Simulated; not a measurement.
`C=CC#C[SeH]` + HCl → `C=CCl` + `C#C[SeH]`  (substitution at a C–C bond)

Isolated molecules relaxed with PBE0-D4/def2-TZVP; ΔE leaves out vibrations. CCSD(T)/CBS adds triple-zeta CCSD(T) − MP2 to the extrapolated MP2 energy (def2 sets, frozen cores). This one scheme is used for every species. For Se outer-core shells are correlated without core-valence functions, which leaves a few kJ/mol of doubt a bond. Scalar relativity is left out up to krypton. Each species was taken in one conformer, which may not be the lowest.

`C=CC#C[SeH]`:

Cartesian coordinates in Å:
```
C 1.234 0.986 1.143
C 0.319 0.016 1.139
C -0.395 -0.418 0.000
C -1.016 -0.804 -0.964
Se -2.012 -1.474 -2.326
H 1.497 1.522 0.240
H 1.740 1.262 2.060
H 0.079 -0.501 2.065
H -1.445 -0.590 -3.358
```

HCl:

Z-matrix (Å, degrees):
```
Cl
H 1 1.279
```

`C=CCl`:

Cartesian coordinates in Å:
```
C -0.251 -0.231 0.654
C 0.090 0.289 -0.510
Cl 1.379 -0.315 -1.477
H 0.266 -1.082 1.079
H -1.075 0.201 1.209
H -0.410 1.138 -0.957
```

`C#C[SeH]`:

```xyz
5

C     0.252    0.727    1.055
C     0.233    0.066    0.049
Se    0.351   -0.917   -1.482
H     0.258    1.310    1.945
H    -1.093   -1.186   -1.567
```

```csv
species,CCSD(T)/CBS(def2) energy (Eh)
`C=CC#C[SeH]`,-2555.22304
HCl,-460.38127
`C=CCl`,-537.65823
`C#C[SeH]`,-2477.92583
```

Task: Work out ΔE.

Result: ΔE = (-537.65823) + (-2477.92583) − (-2555.22304) − (-460.38127) = 0.02025 Eh = +53.2 kJ/mol.

Largest T1 diagnostic among the species: 0.011.

In def2-TZVPP, CCSD(T) changes the Hartree–Fock value by +3.3 kJ/mol (the triples alone add +0.9 kJ/mol) and MP2 changes it by +7.5 kJ/mol.

Wall times of runs on species here (2 to 9 atoms): PBE0-D4/def2-TZVPP single point (4 runs), 0.2 to 2.6 s each; PBE0-D4/def2-TZVP relaxation (4 runs), 0.65 to 26 s each; CCSD(T)/def2-TZVPP single point (4 runs), 0.25 s to 2.3 min each; PBE0-D4/def2-TZVP vibrational analysis (3 runs), 1.5 to 39 s each. They ran on 2 to 4 threads of various AMD EPYC, Arm Neoverse and Intel Xeon processors (where recorded). Some hosts were shared with other jobs. The program was a development build.
